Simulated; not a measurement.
Reactions of CH$_{6}$AlBO (`C[BH][AlH][OH]`).

Calculated with an electronic-structure code (gas phase, PBE0-D4/def2-TZVP geometries, no zero-point term in ΔE). CCSD(T)/CBS is the MP2 limit (def2-TZVPP, def2-QZVPP) plus CCSD(T) − MP2 in def2-TZVPP, frozen cores. Functionals use def2-TZVPP. For Ge outer-core shells are correlated without core-valence functions, which leaves a few kJ/mol of doubt a bond. Scalar relativity is left out up to krypton. Each species was taken in one conformer, which may not be the lowest. Close contacts that the SMILES don't draw, and that count in the energies: Al···S 2.63 Å in `C[SiH](S)[AlH][OH]`.

```tsv
reaction	ωB97M-V (kcal/mol)	ωB97X-V (kcal/mol)	CCSD(T)/CBS(def2) (kcal/mol)
`C[BH][AlH][OH]` + `NCS` → `CC(N)S` + `[BH2][AlH][OH]`	8.6	8.0	7.6
`C[BH][AlH][OH]` + `C[SiH](S)Cl` → `C[SiH](S)[AlH][OH]` + `CBCl`	-6.7	-6.2	-6.5
`C[BH][AlH][OH]` + `F[BH][AlH2]` → `[OH][AlH][AlH2]` + `CBBF`	-11.9	-13.4	-13.2
`C[BH][AlH][OH]` + `C#[C][GeH2][SiH3]` → `C#[C][AlH][OH]` + `C[BH][GeH2][SiH3]`	-20.3	-19.0	-20.5
```

Largest T1 diagnostic: 0.014, for `F[BH][AlH2]`.

Wall times of runs on species here: PBE0-D4/def2-TZVP vibrational analysis (10 runs), 33 s to 3.2 min each. They ran on 2 threads of various Arm Neoverse and Intel Xeon processors (where recorded). Some shared hosts; development build.
